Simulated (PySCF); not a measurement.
PySCF was given this input:
```python
from pyscf import gto, scf, dft

mol = gto.Mole()
mol.atom = '''
    C     0.01173100   -0.72708757   -0.79850692
    S     0.00262325   -0.01384904    0.85337863
    C    -0.01656607    0.75261357   -0.77440663
    H    -0.88881533   -1.25980956   -1.07214441
    H     0.93050588   -1.22493589   -1.07717098
    H     0.88233454    1.29402388   -1.03614401
    H    -0.93698668    1.25915021   -1.03111744
'''
mol.basis = 'def2-svp'
mol.verbose = 4
mol.build()

mf = dft.RKS(mol)
mf.xc = 'b3lyp'
mf.disp = 'd3bjm'
mf.kernel()
mf.analyze()
```

Q: What nuclear repulsion energy does B3LYP-D3BJM/def2-SVP (PySCF) give?

A: 101.9244 Eh

Q: What total energy does B3LYP-D3BJM/def2-SVP give?

A: -476.6250 Eh

Q: Estimate the number of basis functions that B3LYP-D3BJM/def2-SVP returns for this input.

A: 66

Q: Estimate the HOMO-LUMO gap that B3LYP-D3BJM/def2-SVP returns for this input.

A: 6.61 eV

Q: What HOMO energy does B3LYP-D3BJM/def2-SVP give?

A: -6.07 eV

Q: What dipole moment does B3LYP-D3BJM/def2-SVP give?

A: 1.73 D
